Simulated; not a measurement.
P2+, configuration [Ne] 3s2 3p1 (the NIST ground configuration).

All-electron calculation, non-relativistic Kohn-Sham, PW91, spin-polarised, spherical densities, point nucleus; open shells are filled with parallel spins first. Program: a radial shooting solver on a logarithmic mesh with Libxc functionals.

Energy parts (hartree):
total: -340.13934
kinetic: 339.70029
electron-nucleus: -798.94006
Hartree: 141.58144
exchange-correlation: -22.48101

Orbitals (lengths in bohr, moments of r in powers of bohr; r(90%) holds 90 % of the orbital's charge):
orbital,occ.,eigenvalue (hartree),<r^2>,r(90%),<1/r>
1s up,1,-77.28117,0.01454,0.186,14.56
1s down,1,-77.27580,0.01454,0.186,14.56
2s up,1,-7.22900,0.3238,0.819,2.809
2s down,1,-7.22310,0.3235,0.818,2.809
2p up,3,-5.45218,0.2948,0.810,2.711
2p down,3,-5.44433,0.2944,0.810,2.711
3s up,1,-1.26926,3.485,2.59,0.7835
3s down,1,-1.21777,3.508,2.61,0.7852
3p up,1,-0.91651,4.468,2.98,0.6844
3p down,0,-0.86653,4.569,3.03,0.6807
3d up,0,-0.46212,8.198,4.17,0.4684
3d down,0,-0.42173,8.713,4.27,0.4566
4s up,0,-0.41071,19.44,5.92,0.3239

The highest occupied level is 3p up at -24.940 eV. Virial ratio -V/T = 2.00129. Summed over all electrons, <r^2> = 13.90 bohr^2, which gives a Langevin (diamagnetic) susceptibility term of -11 x 10^-6 cm^3/mol. The spin density at the nucleus is -0.14666 e/bohr^3 (1s -0.08826, 2s 0.02528, 3s -0.08369), a Fermi contact field of -7.69 T. For comparison, the ionisation energy in NIST's Atomic Spectra Database is 30.203 eV (measured). In exact Kohn-Sham theory the highest level is minus the ionisation energy, but local and semilocal functionals leave it too shallow, through self-interaction and a potential that decays too fast; potentials with the right tail come closer.

Timing: the calculation behind this took 0.17 s of wall time on one thread of Arm Neoverse N1. The host was shared with other jobs.
